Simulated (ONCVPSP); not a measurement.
**How hard is this Sc ONCV potential?**

ONCVPSP 4.0.1 input, shortened (lines: element, Z, core and valence counts, functional; n l f; lmax; l rc ep ncon nbas qcut; lloc lpopt rc5 dvloc0; l nproj debl; icmod fcfact rcfact), PBE, scalar-relativistic:

```
  Sc 21.00    3    4        4      upf
    1    0    2.00
    2    0    2.00
    2    1    6.00
    3    0    2.00
    3    1    6.00
    3    2    1.00
    4    0    2.00
    3
    0    1.90    0.00    4    7    6.00
    1    1.40    0.00    4    7    9.10
    2    2.80    0.00    4    9    5.30
    3    2.30    0.02    5    9    4.40
    4    1    0.90    0.00
    0    3    1.80
    1    2    0.70
    2    2    2.10
    3    3    3.40
    3    7.00    1.20
```

In the p channel the program set the typed energies aside and used -1.236, 0.250 Ha.

Problem. For each optimised wave give the share of its norm inside rc, the residual kinetic energy above qcut (Ha) and the cutoffs (Ha) for errors of 10, 1, 0.1 and 0.01 mHa per electron.

Solution.

| wave | norm inside rc | residual KE | 10 mHa | 1 mHa | 0.1 mHa | 0.01 mHa |
| --- | --- | --- | --- | --- | --- | --- |
| 3s | 0.962 | 4.8e-06 | 4.8 | 10.1 | 14.2 | 17.0 |
| 4s | 0.057 | 8.2e-06 | 3.6 | 6.1 | 14.0 | 17.6 |
| s projector 3 | 0.185 | 1.9e-04 | 6.0 | 14.8 | 19.6 | 35.0 |
| 3p | 0.731 | 8.5e-07 | 12.6 | 16.2 | 27.2 | 35.2 |
| p projector 2 | 0.078 | 5.9e-07 | 10.5 | 14.6 | 19.6 | 33.8 |
| 3d | 0.829 | 8.6e-06 | 9.1 | 11.0 | 12.6 | 14.7 |
| d projector 2 | 0.223 | 6.8e-04 | 11.5 | 14.1 | 39.1 | 52.2 |
| f projector 1 | 0.000 | 1.3e-02 | 43.1 | not reached | not reached | not reached |
| f projector 2 | 0.217 | 5.3e-01 | 76.1 | 83.2 | 98.0 | 120.4 |
| f projector 3 | 0.151 | 9.6e-01 | 92.5 | 101.3 | 117.6 | 144.0 |

The occupied waves need 16 Ha and 27 Ha for 1 and 0.1 mHa. Rows with under 1 % of the norm inside rc give no meaningful cutoff. The cutoffs count occupied waves only; projector 3 of the f channel, the hardest unoccupied one, needs 101 Ha at the loose tolerance. Note: ghosts flagged at negative energy: f at -484.4 eV; GHOST(+) flagged for s at 315.9 eV, f at 586.8 eV. A true bound ghost makes a file unfit for plane-wave use. 1 of 4 tests not solved or not reliable.

Run time: the ONCVPSP run behind this needed 3.9 s of wall time on one thread (processor not recorded).
